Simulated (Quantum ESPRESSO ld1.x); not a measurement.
At XXIV, configuration [Kr] 4d10 4f12 5s2 5d2 (not the ground configuration). Calculated with ld1.x of Quantum ESPRESSO 7.5: scalar-relativistic Kohn-Sham, LDA (Slater exchange, Perdew-Wang correlation), spin-polarised, spherical densities, point nucleus; open shells are filled with parallel spins first.

Normalised radial functions P(r) = r R(r), r in bohr:

```
   r/bohr * 5s down (the largest magnitude, 1.47, reaches the edge; | marks zero)
0.0007688                             | *
 0.001147                             |  *
 0.001711                             |  *
 0.002553                             |   *
 0.003808                             |    *
 0.005681                             |    *
 0.008475                             |    *
  0.01264                             |  *
  0.01886                            *|
  0.02814                       *     |
  0.04198                     *       |
  0.06262                          *  |
  0.09342                             |       *
   0.1394                             |         *
   0.2079                       *     |
   0.3102             *               |
   0.4627                             |       *
   0.6848                             |                          *
    1.022                             |             *
    1.524                             | *
    2.274                             *
```

5s down: eigenvalue -704.40 eV, 4 radial nodes at r = 0.0176, 0.0715, 0.184, 0.417 bohr, <r> = 0.709 bohr, 90 % of the charge inside 0.989 bohr.

The calculation behind this took 0.79 s of wall time on one thread (processor not recorded).
